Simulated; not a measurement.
Effect of the nuclear size on the berkelium ion Bk37+, [Kr] 4d10 4f14. All-electron calculation, Dirac Kohn-Sham, exchange-only LDA, spin-unpolarised, spherical densities, finite nucleus; Fermi nuclear charge, rms radius 5.82 fm. Program: a radial shooting solver on a logarithmic mesh with Libxc functionals. The rms radius is varied about that value; shifts are against it.

| rms radius (fm) | total energy shift (eV) | density at nucleus (e/bohr^3) | 1s1/2 shift (meV) | 2s1/2 shift (meV) | 4s1/2 shift (meV) | 4p1/2 shift (meV) | 4f7/2 shift (meV) | 5s1/2 (empty) shift (meV) | 5p1/2 (empty) shift (meV) |
|---|---|---|---|---|---|---|---|---|---|
| 4.7278 | -203 | 1.072e+07 | -77700 | -13900 | -949 | -96.6 | 17.2 | -324 | -34.2 |
| 5.2338 | -111 | 1.004e+07 | -42300 | -7540 | -516 | -52.7 | 9.34 | -176 | -18.7 |
| 5.8153 | 0 | 9.384e+06 | 0.000 | 0.000 | 0.000 | 0.000 | 0.000 | 0.000 | 0.000 |
| 6.0595 | 47.7 | 9.139e+06 | 18200 | 3250 | 222 | 22.8 | -4.03 | 75.9 | 8.07 |
| 6.9784 | 233 | 8.345e+06 | 89200 | 15900 | 1090 | 112 | -19.7 | 371 | 39.6 |

Slopes of the eigenvalues against <r^2> in GHz/fm^2, as finite differences over the two radii next to the reference (eigenvalue slopes, not the field-shift constants of lines): 1s1/2 1570000, 2s1/2 280000, 4s1/2 19200, 4p1/2 1960, 4f7/2 -347, 5s1/2 (empty) 6540, 5p1/2 (empty) 693.

Time and hardware: 5 timed runs behind this took 0.13 s of wall time each, on one thread (processor not recorded).
